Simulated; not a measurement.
A set of 12 reactions (ligand exchange), with CCSD(T)/CBS values in kJ/mol:

| reaction | ΔE |
| --- | --- |
| `CC1(F)C=C1[SiH3]` + `OB(O)[TeH]` → `OB(O)[Te][SiH3]` + `CC1(F)C=C1` | -44.7 |
| `BCBS` + `[OH][GeH3]` → `B[O][GeH3]` + `CBS` | -130.4 |
| `[OH][Al]([SiH3])[SnH3]` + `C[SeH]` → `C[Se][SnH3]` + `[OH][AlH][SiH3]` | -27.7 |
| `[OH][Al]([Br])[O][SiH3]` + `COCS` → `COCS[SiH3]` + `[OH][Al]([OH])[Br]` | 50.0 |
| `[F][Al]([F])[O][SiH3]` + `N=C=O` → `O=C=N[SiH3]` + `[OH][Al]([F])[F]` | 20.7 |
| `C[CH2][Mg][F]` + NH₃ → `[NH2][Mg][F]` + `CC` | -83.5 |
| `C=C(F)[SiH2][AlH2]` + `O[SiH](O)[SiH3]` → `O[SiH]([SiH3])[O][AlH2]` + `C=C(F)[SiH3]` | -160.9 |
| `[OH][Al]([SiH3])[SnH3]` + CH₃SH → `C[S][SnH3]` + `[OH][AlH][SiH3]` | -7.3 |
| `[CH3][Mg][O][SiH3]` + `[OH][In]([SH])[O][SiH3]` → `[SiH3][O][In]([SH])[O][SiH3]` + `[CH3][Mg][OH]` | 23.5 |
| `OBS[SiH3]` + `OC(O)O` → `OC(O)O[SiH3]` + `OBS` | -34.2 |
| `OBS[SiH3]` + `N=C[O][AlH2]` → `[AlH2][O]/C=N\[SiH3]` + `OBS` | 6.8 |
| `CSC(O)[SiH3]` + `O[SiH]` → `[SiH]O[SiH3]` + `CSCO` | -121.2 |

Computed with an electronic-structure code on PBE0-D4/def2-TZVP structures; ΔE is electronic, products minus reactants. CBS: MP2 limit from def2 TZ/QZ plus the TZ coupled-cluster correction, frozen cores. This one scheme is used for every species. DFT in def2-TZVPP. B3LYP here is the variant with VWN-RPA as its local correlation; programs differ in this. def2 core potentials past Kr. For Br, Ge, In, Mg, Se, Sn, Te outer-core shells are correlated without core-valence functions, which leaves a few kJ/mol of doubt a bond. Scalar relativity is left out up to krypton. One conformer a species, not always the lowest.

Give the mean, mean absolute and largest difference (level minus CCSD(T)/CBS, kJ/mol) for: PBE-D4, r2SCAN-D4, B3LYP-D4, ωB97X-V, ωB97M-V, B2PLYP, PBE, r2SCAN, B3LYP, MP2/def2-TZVPP, SCS-MP2/def2-TZVPP, CCSD(T)/def2-TZVPP, MP2/def2-QZVPP, MP2/CBS(def2). (Estimate.)

The program gave:
```tsv
level	mean	mean absolute	largest
PBE-D4	5.7	9.7	25.1
r2SCAN-D4	0.8	2.5	-5.2
B3LYP-D4	-1.4	2.7	-5.4
ωB97X-V	-0.8	1.9	-3.7
ωB97M-V	-1.0	1.6	-3.5
B2PLYP	-1.8	4.2	-7.6
PBE	6.2	9.5	25.1
r2SCAN	0.9	2.5	-5.1
B3LYP	-0.7	4.9	-8.2
MP2/def2-TZVPP	-2.5	2.6	-9.8
SCS-MP2/def2-TZVPP	-3.3	5.3	-13.1
CCSD(T)/def2-TZVPP	0.4	2.5	6.0
MP2/def2-QZVPP	-2.9	2.9	-10.2
MP2/CBS(def2)	-3.0	3.5	-9.1
```

The largest T1 diagnostic in the set is 0.018, for `N=C=O` (customary mark 0.02).

CCSD(T)/CBS is a level of theory with its own doubt, and the functionals carry their triple-zeta basis error, so these figures describe this set and don't rank the functionals.

Wall times of runs on species here (4 to 13 atoms): PBE-D4/def2-TZVPP single point (44 runs), 0.4 to 10 s each on 2 to 4 threads, plus one NVIDIA H100 GPU for one of the runs; wB97X-V/def2-TZVPP single point (44 runs), 0.9 to 25 s each on 2 to 4 threads, plus one NVIDIA H100 GPU for one of the runs; MP2/def2-QZVPP single point (36 runs), 3.4 to 55 s each on 2 to 4 threads, plus one NVIDIA H100 GPU for one of the runs; PBE0-D4/def2-TZVP vibrational analysis (35 runs), 6 s to 5.5 min each on 2 to 4 threads, plus one NVIDIA H100 GPU for one of the runs. They ran on various AMD EPYC, Arm Neoverse and Intel Xeon processors (where recorded). Some hosts and some GPUs were shared with other jobs. The program was a development build.
